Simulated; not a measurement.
CClGeN, SMILES `[C-]#[N+][Ge][Cl]` (excited triplet) (charge 0, multiplicity 3). This triplet is an excited state, 2.52 eV above the relaxed singlet at the level frozen-core CCSD(T)/cc-pVTZ // B3LYP-D3(BJ)/def2-TZVP.

Cartesian coordinates (Å):
SMILES: [N+]([Ge][Cl])#[C-]
```xyz
4

C     -2.0248    -0.3745     0.1136
N     -0.9489     0.0427    -0.1291
Ge     0.6629     0.8507    -0.4942
Cl     2.3109    -0.5190    -0.8513
```
Charge 0, spin multiplicity 3.

### Question
Give the natural occupations of the active orbitals, the CASSCF energy and the corrected energy for frozen-core fic-MRCISD+Q@CASSCF(6e,6o)/cc-pVTZ // B3LYP-D3(BJ)/def2-TZVP.

### Answer

```
Item                                                 Result
-----------------------  ----------------------------------
natural occupations      1.95, 1.95, 1.00, 1.00, 0.05, 0.05
CASSCF energy                                 -2627.2989 Ha
corrected energy                              -2627.9109 Ha
weight of the reference                               0.865
```
